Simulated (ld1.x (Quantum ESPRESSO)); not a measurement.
## plutonium TM: all-electron and pseudo phase curves

* Element: Pu
* Generator: ld1.x (Quantum ESPRESSO) 7.5
* Type: norm-conserving Troullier–Martins (Kleinman–Bylander form)
* Functional: LDA (PZ)
* Relativity: scalar-relativistic
* Frozen core: [Xe] 4f14 5d10
* Valence charge: 16
* Reference configuration: 5f6 6s2 6p6 6d0 7s1 7p1
* Partial waves: 6p (bound): rc 3.05 bohr; 6d (bound, empty): rc 3.95 bohr; 5f (bound): rc 1.20 bohr; 6s (bound): rc 2.30 bohr
* Local potential: the s channel
* Core correction: a·sin(br)/r model core inside 1.10 bohr

Occupied shells without a wave of their own: 7p, 7s. They enter only through the test configuration that unscreens the potential, and ld1.x also counts them in the model core charge.

The phase is arctan(r·u′/u) with u = r·R(r), unwrapped; energies in Ry, scanned from -6 to 5 Ry. A pole is an energy at which the radial function vanishes at the test radius. The pseudo phase is shifted by a multiple of π to meet the all-electron one at the reference energy, and phase errors are pseudo minus all-electron; the curves can meet again beyond the range given. Levels narrower than the energy grid can be missing from the lists of poles.

```
channel  radius (bohr)  reference energy (Ry)  poles, all-electron      poles, pseudo  unbroken range about the reference energy with phases within 0.05 rad  phase error 1 Ry above the reference energy (rad)
      s           4.32                  -3.73           0.17, 3.43        -0.41, 1.99                                                             below -1.3                                             -0.005
      p           4.32                  -1.77    -1.76, 1.02, 4.62  -1.99, 0.65, 3.63                                       not even at the reference energy                                             -0.063
      d           4.32                  -0.19           0.03, 2.44        -0.18, 2.19                                       not even at the reference energy                                             -0.687
      f           4.32                  -0.27    -0.25, 1.68, 4.63  -0.49, 1.40, 4.26                                       not even at the reference energy                                             -0.736
```

An occupied level of the Bessel-basis test differs from the generator's by 0.46 Ry, so cutoffs and ghosts were not judged. The potential misses its own reference levels by up to 3.4 eV, so it is not fit for use. ld1.x takes every shell without a wave as core, so the model core holds the 7p, 7s electrons as well and exchange and correlation see them twice. This cancels in the reference configuration, but the file is broken for other ones, and its errors say nothing about a proper core correction.

Phases in the p channel:

```csv
E (Ry),all-electron,pseudo
-6.00,1.473,1.472
-5.48,1.468,1.467
-4.96,1.462,1.461
-4.44,1.456,1.454
-3.92,1.448,1.445
-3.40,1.437,1.434
-2.88,1.423,1.419
-2.36,1.403,1.393
-1.84,1.315,-1.747
-1.32,-1.791,-1.814
-0.80,-1.885,-1.943
-0.28,-2.234,-2.818
0.24,-4.228,-4.528
0.76,-4.644,-4.742
1.28,-4.766,-4.881
1.80,-4.878,-5.334
2.32,-5.185,-7.481
2.84,-7.250,-7.744
3.36,-7.686,-7.826
3.88,-7.785,-7.878
4.40,-7.837,-7.931
4.92,-7.876,-8.019
```

Cost: the run behind this took 4.1 s (wall time) on one thread (processor not recorded).
